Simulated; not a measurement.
All-electron atom: Lr3+ in [Rn] 5f12 6d1 7p1 (not the ground configuration). Calculated with a radial shooting solver on a logarithmic mesh with Libxc functionals: Dirac Kohn-Sham, PBEsol, spin-unpolarised, spherical densities, finite nucleus; open shells fill j = l - 1/2 first; Fermi nuclear charge, rms radius 5.95 fm (estimated from 0.836 A^(1/3) + 0.57 fm).

Radial electron density D(r) = 4 pi r^2 rho(r):

```
   r/bohr * D(r) (the largest magnitude, 205, reaches the edge; | marks zero)
0.0006707 |      *
0.0007871 |        *
0.0009163 |          *
 0.001075 |            *
 0.001262 |              *
 0.001481 |                 *
 0.001738 |                    *
 0.002039 |                       *
 0.002393 |                           *
 0.002808 |                               *
 0.003269 |                                   *
 0.003836 |                                      *
 0.004502 |                                         *
 0.005283 |                                            *
   0.0062 |                                             *
 0.007276 |                                             *
 0.008538 |                                            *
  0.01002 |                                           *
  0.01166 |                                         *
  0.01369 |                                       *
  0.01606 |                                       *
  0.01885 |                                        *
  0.02212 |                                            *
  0.02596 |                                                 *
  0.03046 |                                                     *
  0.03575 |                                                      *
  0.04162 |                                                    *
  0.04884 |                                                *
  0.05731 |                                             *
  0.06726 |                                             *
  0.07893 |                                                *
  0.09262 |                                                     *
   0.1087 |                                                     *
   0.1276 |                                               *
   0.1485 |                                       *
   0.1743 |                                   *
   0.2045 |                                      *
     0.24 |                                         *
   0.2816 |                                     *
   0.3305 |                            *
   0.3878 |                   *
   0.4551 |               *
   0.5298 |              *
   0.6218 |              *
   0.7296 |           *
   0.8562 |        *
    1.005 |      *
    1.179 |    *
    1.384 |  *
    1.624 | *
     1.89 |*
    2.218 |*
    2.603 *
    3.055 *
    3.585 *
    4.207 *
    4.937 *
    5.794 *
    6.745 *
    7.915 *
```

D(r) has 5 maxima, at r = 0.00699, 0.0355, 0.100, 0.242, 0.530 bohr, and minima at 0.0153, 0.0621, 0.176, 0.509 bohr, inside which lie 2.15, 10.69, 30.35, 64.57 electrons.

Run time: the calculation behind this needed 0.29 s (wall time) on one thread (processor not recorded).
